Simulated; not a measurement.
Polarisability of neutral astatine, [Hg] 6p5, at imaginary frequency. Method: scalar-relativistic Kohn-Sham, LDA (Slater exchange, VWN5 correlation), spin-polarised, spherical densities, finite nucleus; open shells are filled with parallel spins first (spin-orbit coupling, left out, can overturn this in heavy ions); Fermi nuclear charge, rms radius 5.5391 fm; computed with a radial shooting solver on a logarithmic mesh with Libxc functionals. Response by self-consistent Sternheimer equations with the Hartree and adiabatic LDA kernel, the relativistic mass of each level held fixed and spin-orbit coupling left out.

| w (hartree) | alpha1(iw) (bohr^3) |
|---|---|
| 0.00266 | 41.41 |
| 0.0143 | 41.34 |
| 0.0360 | 40.95 |
| 0.0697 | 39.73 |
| 0.118 | 37.03 |
| 0.186 | 32.42 |
| 0.280 | 26.18 |
| 0.413 | 19.36 |
| 0.605 | 13.15 |
| 0.892 | 8.284 |
| 1.35 | 4.894 |
| 2.12 | 2.692 |
| 3.59 | 1.293 |
| 6.94 | 0.4739 |
| 17.5 | 0.1094 |

Static values: alpha1 = 41.42 bohr^3 (6.137 angstrom^3; uncoupled 67.68). C6 = 513.2, triple-dipole C9 = 14940 atomic units. One-pole (London) frequency 4 C6 / (3 alpha1^2) = 0.399 hartree, against 0.242 for minus the highest occupied eigenvalue. Recommended static value: 42 bohr^3 (Schwerdtfeger and Nagle, 2023 table).

Cost: the run behind this took 1.7 s on one thread (processor not recorded).
